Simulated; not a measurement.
Input: A basis named .json is the Basis Set Exchange file of that set.

Input:
```yaml
crystal:
  periodic: [false, false, false]
  atoms:
    - {symbol: C, position_ang: [-1.21975165, -0.09660467, 0.10658521]}
    - {symbol: Si, position_ang: [0.60074938, 0.08457571, -0.13028404]}
    - {symbol: H, position_ang: [-1.94892057, 0.22509842, -0.62754448]}
    - {symbol: H, position_ang: [-1.64689214, -0.53887639, 1.00270837]}
    - {symbol: H, position_ang: [1.29292919, -1.23491553, -0.11355452]}
    - {symbol: H, position_ang: [1.21090211, 0.94426164, 0.92285586]}
basis:
  gaussian:
    orbitals: cc-pV_T+d_Z.json
hamiltonian:
  xc: pbe
magnetization: {spin_polarized: true, initial_magnetization: 2}
correlation: {method: rpa, electrons: outside_noble_gas}
```

Task: Predict the final energy.

Result: -329.54772 Eh (RPA@PBE/cc-pV(T+d)Z). The basis has 125 functions.
